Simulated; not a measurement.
Two structures, one formula

The two ends of one reaction step of CH7NOSi, singlet (PBE0-D4/def2-TZVP).

A:

```
atom    x (Å)    y (Å)    z (Å)
 Si1  -1.0267  -0.1553  -0.3669
  O2   0.3706   0.4074  -1.0279
  C3   1.6397   0.0346  -0.5510
  H4   1.7653  -1.0555  -0.5438
  H5  -2.0704   0.4434  -1.2265
  H6  -1.0126  -1.6435  -0.3949
  N7  -1.3158   0.2533   1.2638
  H8   2.3968   0.4624  -1.2107
  H9   1.8126   0.4095   0.4643
 H10  -1.5136   1.1907   1.5700
 H11  -1.0461  -0.3469   2.0236
```

B:

```xyz
11
angstrom
Si -1.2124 -1.1939 -0.2280
O 1.0693 2.0688 -0.1472
C 1.9301 1.2682 -0.3806
H 0.0705 -1.8774 -0.5946
H -1.7700 -0.6472 -1.4926
H -2.1146 -2.2345 0.3304
N -1.0721 0.0696 0.9181
H 2.8973 1.5706 -0.8255
H 1.7993 0.1903 -0.1648
H -0.5856 0.9246 0.6843
H -1.0118 -0.1391 1.9005
```

Program: an electronic-structure code. Basis: def2-TZVPP. Cores are frozen in the correlated methods. B3LYP uses VWN-RPA correlation.

(1) Which structure is lower at CCSD(T), and by how much? (Judge from chemistry; the value comes from the calculation.)

T1 diagnostic: at most 0.013.

Results:

(1) The calculation gives: A, by 196.3 kJ/mol (electronic energy, against the other). By their contacts, A is CH₇NOSi ([CH3][O][SiH2][NH2]) and B is a complex of SiNH₅ ([NH2][SiH3]) + CH₂O ([CH2][O]).

All methods give the same order:

```
      method  E(B) − E(A) (kJ/mol)
       SPW92                 229.6
      PBE-D4                 192.1
     BLYP-D4                 179.5
   r2SCAN-D4                 207.1
      B97M-V                 199.8
     PBE0-D4                 207.2
    B3LYP-D4                 194.3
  r2SCAN0-D4                 217.2
    BHLYP-D4                 209.6
CAM-B3LYP-D4                 205.4
     wB97X-V                 203.7
     wB97M-V                 203.4
      B2PLYP                 195.6
    PBE-QIDH                 215.2
  RPA on PBE                 182.0
          HF                 192.0
         MP2                 206.6
        CCSD                 199.0
     CCSD(T)                 196.3
```

Labels in which every atom is bracketed show which atoms are joined, not bond orders.

For scale, one of the runs: CCSD(T)/def2-TZVPP, 233 basis functions (an equivalent command: `dft run in.yaml --threads 4`). Hardware: 4 CPU threads, shared host. Wall time 99 s; peak host memory 4.1 GiB.
